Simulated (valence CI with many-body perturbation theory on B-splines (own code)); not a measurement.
Db99+: what the settings do

Computed by relativistic CI+MBPT: four valence electrons over a frozen Dirac-Fock core [He], radial functions for each j: 6 s, 6 p, 5 d, 3 f, 1 g, with the one-electron correlation potential Σ1 (screened to all orders), the two-electron term Σ2, the three-electron term Σ3, Breit, model QED; selected single and double excitations, second order for the rest, scaled by the run's own slope (own B-spline code, finite nucleus).

The last digits are not significant, and no measured levels were compared; by estimate large intervals hold to a few tenths of a per cent, small ones and those within an open d or f shell to about a per cent.

The reference run has the lowest level (2s^2 2p1/2^2) J=0 and an ionisation energy of 43778.0 eV. Its largest variational space holds 7296 state functions.

Levels are named by their leading jj configuration (3d3/2^4 stands for four electrons in 3d with j = 3/2), which in mixed levels can hold well under half, so a name can repeat and another be missing. Letters in brackets count levels of one name in rising energy.

Changed runs:
A. selection threshold (hartree) 2e-08 → 1e-05
B. Breit term on → off; QED terms on → off
C. Breit term on → off
D. box radius (bohr) 0.58368 → 0.15 (bad on purpose)

Excitation energies of the reference run in × 10³ cm⁻¹, and shifts in cm⁻¹:

```csv
Level,Reference,A,B,C
(2s^2 2p1/2 2p3/2) J=1,63391,-5.2,+854376,+849322
(2s^2 2p1/2 2p3/2) J=2,63489,-7.0,+1051296,+1046141
(2s 2p1/2^2 2p3/2) J=2,67756,-6.0,+920512,+392451
(2s 2p1/2^2 2p3/2) J=1,68953,-6.1,+813473,+284793
(2s^2 2p3/2^2) J=2,127617,-6.0,+1698797,+1681181
(2s^2 2p3/2^2) J=0,128491,-0.8,+1476261,+1458342
(2s 2p1/2 2p3/2^2) J=2 [a],130931,-4.6,+1686198,+1151166
(2s 2p1/2 2p3/2^2) J=3,131265,-15,+2028430,+1492794
(2s 2p1/2 2p3/2^2) J=0,132352,-3.9,+1485712,+950256
(2s 2p1/2 2p3/2^2) J=2 [b],132630,-7.9,+1824064,+1287886
(2s 2p1/2 2p3/2^2) J=1 [a],132635,-5.9,+1650644,+1114359
(2s 2p1/2 2p3/2^2) J=1 [b],132694,-6.4,+1654289,+1118107
Ionisation energy (eV),43778.0,0,+169.6,+155.1
```

Run D: It gave no result. The program said: "need at least one array to concatenate".

Timing: 5 timed runs behind this (1 unconverged or failed) lasted 1.2 to 5.2 s of wall time each (median 4.7 s), on one thread of Arm Neoverse V2. The hosts were shared, so the times are rough.
